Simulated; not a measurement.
Cm4.25+, 91.75 electrons, occupied as [Hg] 5f(up 3.5, down 3.5) 6p(up 2.75, down 2) (fractional occupations, a model configuration). Method: scalar-relativistic Kohn-Sham, r2SCAN, spin-polarised, spherical densities, finite nucleus; meta-GGA in the generalised Kohn-Sham scheme; Fermi nuclear charge, rms radius 5.8153 fm; computed with a radial shooting solver on a logarithmic mesh with Libxc functionals.

Normalised radial functions P(r) = r R(r), r in bohr:

r           6s up  6s down  5f down
0.000814   0.0694   0.0698   0.0000
0.001254   0.0896   0.0901   0.0000
0.001947   0.1123   0.1129   0.0000
0.002999   0.1326   0.1333   0.0000
0.004656   0.1421   0.1429   0.0000
0.00723    0.1244   0.1250   0.0001
0.01114    0.0606   0.0609   0.0003
0.01729   -0.0587  -0.0590   0.0012
0.02685   -0.1854  -0.1865   0.0055
0.04136   -0.1835  -0.1846   0.0216
0.06421    0.0616   0.0619   0.0754
0.09891    0.2951   0.2967   0.2073
0.1536    -0.0135  -0.0136   0.4194
0.2385    -0.4088  -0.4110   0.5054
0.3673     0.2012   0.2025   0.1336
0.5703     0.5090   0.5113  -0.6067
0.8855    -0.6025  -0.6064  -1.0010
1.364     -1.0175  -1.0174  -0.7774
2.118     -0.4019  -0.3988  -0.3454
3.262     -0.0431  -0.0430  -0.0781
5.065     -0.0007  -0.0007  -0.0057

6s up: eigenvalue -98.263 eV, 5 radial nodes at r = 0.0142, 0.0591, 0.152, 0.333, 0.717 bohr, <r> = 1.33 bohr, 90 % of the charge inside 1.89 bohr. 6s down: eigenvalue -97.402 eV, 5 radial nodes at r = 0.0142, 0.0591, 0.152, 0.333, 0.717 bohr, <r> = 1.33 bohr, 90 % of the charge inside 1.88 bohr. 5f down: eigenvalue -47.237 eV, 1 radial node at r = 0.400 bohr, <r> = 1.16 bohr, 90 % of the charge inside 1.81 bohr.

Time and hardware: the run behind this took 0.41 s of wall time on one thread (processor not recorded).
